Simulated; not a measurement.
Reaction (redistribution): `O[SiH](O)[SiH2]F` + `C[SiH](F)S[SiH3]` → `C[SiH](F)S[SiH](O)O` + `F[SiH2][SiH3]`

Computed with an electronic-structure code on PBE0-D4/def2-TZVP structures; ΔE is electronic, products minus reactants. CCSD(T)/CBS adds triple-zeta CCSD(T) − MP2 to the extrapolated MP2 energy (def2 sets, frozen cores). Functionals use def2-TZVPP. B3LYP here is the variant with VWN-RPA as its local correlation; programs differ in this. Each species was taken in one conformer, which may not be the lowest.

```tsv
level	ΔE (kJ/mol)	difference from CCSD(T)/CBS
PBE-D4	-37.2	-1.7
PBE0-D4	-37.4	-1.9
B3LYP-D4	-34.9	0.6
ωB97X-V	-35.2	0.3
B2PLYP	-34.6	0.9
PBE	-36.1	-0.6
B3LYP	-33.1	2.4
HF/def2-TZVPP	-29.8	5.7
MP2/def2-TZVPP	-36.2	-0.7
SCS-MP2/def2-TZVPP	-33.1	2.4
CCSD/def2-TZVPP	-35.3	0.2
CCSD(T)/def2-TZVPP	-36.8	-1.3
MP2/def2-QZVPP	-35.4	0.1
SCS-MP2/def2-QZVPP	-32.4	3.1
HF/CBS(def2)	-29.6	5.9
CCSD/CBS(def2)	-34.0	1.5
CCSD(T)/CBS	-35.5	0
```

Largest T1 diagnostic among the species: 0.012.

In def2-TZVPP, CCSD(T) changes the Hartree–Fock value by −7.0 kJ/mol (the triples alone add −1.5 kJ/mol) and MP2 changes it by −6.4 kJ/mol.

CCSD(T)/CBS has its own doubt, a few kJ/mol and more with outer-core shells, so smaller differences from it don't rank the levels.

Wall times of runs on species here: PBE0-D4/def2-TZVP vibrational analysis (3 runs), 40 s to 2.7 min each. They ran on 2 to 4 threads of Arm Neoverse V2 or Intel Xeon 6975P-C (where recorded). Some shared hosts; development build.
